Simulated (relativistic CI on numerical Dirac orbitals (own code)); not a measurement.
# One change at a time: Rf LXXIX

Base calculation: Dirac-Coulomb-Breit CI, separate exchange-only KLI orbitals for each configuration, model QED, unscaled Slater integrals.

Configurations in the expansion (outside the closed core [Ne]): 3s2 3p6 3d8, 3s2 3p5 3d9, 3s2 3p4 3d10, 3s 3p6 3d9, 3p6 3d10, 3s 3p5 3d10, 3s2 3p6 3d7 4s, 3s2 3p6 3d7 4p, 3s2 3p4 3d9 4s, 3s2 3p6 3d7 4d, 3s2 3p5 3d8 4s, 3s2 3p6 3d7 4f, 3s2 3p4 3d9 4p, 3s2 3p6 3d6 4s2, 3s2 3p5 3d8 4p, 3s2 3p4 3d9 4d, 3s 3p5 3d9 4s, 3s2 3p6 3d6 4s 4p, 3s2 3p5 3d8 4d, 3s2 3p6 3d6 4s 4d, 3s2 3p6 3d7 5s, 3s 3p5 3d9 4p, 3s2 3p6 3d6 4p2, 3s2 3p5 3d8 4f, 3s2 3p5 3d7 4s2, 3s 3p6 3d8 4s, 3s2 3p6 3d7 5p, 3s 3p5 3d9 4d, 3s2 3p6 3d6 4p 4d, 3s2 3p6 3d7 5d, 3s2 3p5 3d7 4s 4p, 3s2 3p6 3d7 5f, 3p6 3d9 4s, 3s2 3p6 3d7 5g, 3s 3p6 3d8 4p, 3s2 3p4 3d8 4s2. Levels of other configurations are missing.

Variants: (1) only the first 3 configurations. Shifts of the energy above 3s2 3p6 3d8 3F_4, in eV, for the lowest level and the first level of each name with at least 55 % of one term (blank where a level changes its place among those of its configuration and J or its character, or is not in the variant):

```csv
Level,Base,Δ(1)
3s2 3p6 3d8 3F_4,0.00,0.00
3s2 3p6 3d8 1S_0,48.86,-0.13
3s2 3p6 3d8 3F_3,337.22,-0.21
3s2 3p6 3d8 1G_4,358.22,-0.10
3s2 3p6 3d8 3P_1,362.17,-0.17
3s2 3p6 3d8 3F_2,685.59,-0.27
3s2 3p6 3d8 3P_0,724.78,-0.38
3s2 3p5 3d9 3F°_4,916.11,-0.63
3s2 3p5 3d9 3D°_3,956.93,+0.22
3s2 3p5 3d9 1P°_1,974.72,+1.01
3s2 3p5 3d9 3P°_0,1289.94,+0.05
3s2 3p4 3d10 3P_2,1881.85,+0.97
3s2 3p4 3d10 1S_0,1914.94,+1.18
3s2 3p5 3d9 3F°_2,3066.29,-0.52
```

At this charge energies of transitions that change n are usually good to better than 1 %, and those within a shell (Δn = 0) to a few per cent.

Ionisation energy from the two ground configurations alone: base 10561.3 eV. The NIST ASD value (theoretical) is 10560 eV.

LS names give the leading component of a level, which can be under half, so a name can repeat, a term be missing and a line seem to break the LS rules.

Of two timed runs behind this, the shorter needed 0.11 s of wall time and the longer 9.6 s, on one thread (processor not recorded).
